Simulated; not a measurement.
Calculated with an electronic-structure code (gas phase, PBE0-D4/def2-TZVP geometries, no zero-point term in ΔE). CBS: MP2 limit from def2 TZ/QZ plus the TZ coupled-cluster correction, frozen cores. DFT in def2-TZVPP. B3LYP here is the variant with VWN-RPA as its local correlation; programs differ in this. HSE06 is defined as in plane-wave codes. Scalar relativity is left out up to krypton. Each species was taken in one conformer, which may not be the lowest.

Reaction (cleavage of the Zn–B bond): `C#C[BH][ZnH]` + `O[SiH2]F` → `F[SiH2][O][ZnH]` + `BC#C`

(1) Is it downhill or uphill in electronic energy at CCSD(T)/CBS, and by how much? (An estimate is asked.)

(2) What do these levels give: LDA (SPW92), PBE0-D4, HSE06-D4, B2PLYP, PBE-QIDH, B3LYP, r2SCAN0, LC-ωPBE, CCSD(T)/def2-SVP, CCSD/def2-TZVPP, CCSD(T)/def2-TZVPP, MP2/CBS(def2)? (Estimate.)

Largest T1 diagnostic among the species: 0.016.

Results:

(1) The program gave: Downhill: ΔE = -102.2 kJ/mol.

(2) Computed: LDA (SPW92) -78.3, PBE0-D4 -85.7, HSE06-D4 -85.6, B2PLYP -102.3, PBE-QIDH -97.6, B3LYP -95.8, r2SCAN0 -96.3, LC-ωPBE -95.5, CCSD(T)/def2-SVP -110.7, CCSD/def2-TZVPP -104.2, CCSD(T)/def2-TZVPP -101.2, MP2/CBS(def2) -107.0 kJ/mol.

From PBE to PBE0 (25 % exact exchange), in def2-TZVPP and without D4, ΔE moves by −6.0 kJ/mol. At CCSD(T), def2-SVP lies −8.5 kJ/mol from the extrapolated value and def2-TZVPP +0.9 kJ/mol. In def2-TZVPP, CCSD(T) changes the Hartree–Fock value by +17.8 kJ/mol (the triples alone add +2.9 kJ/mol) and MP2 changes it by +13.0 kJ/mol.

Wall-clock times of runs on species here (6 to 7 atoms): CCSD(T)/def2-SVP single point (2 runs), 0.85 s each; PBE0-D4/def2-TZVPP single point (4 runs), 1.4 to 3.2 s each; CCSD(T)/def2-TZVPP single point (2 runs), 7.5 to 16 s each; PBE0-D4/def2-TZVP vibrational analysis (3 runs), 38 s to 1.8 min each. They ran on 2 threads of AMD EPYC 9B14 or Arm Neoverse V2 (where recorded). Some hosts were shared, so the times are rough. The program was a development build.
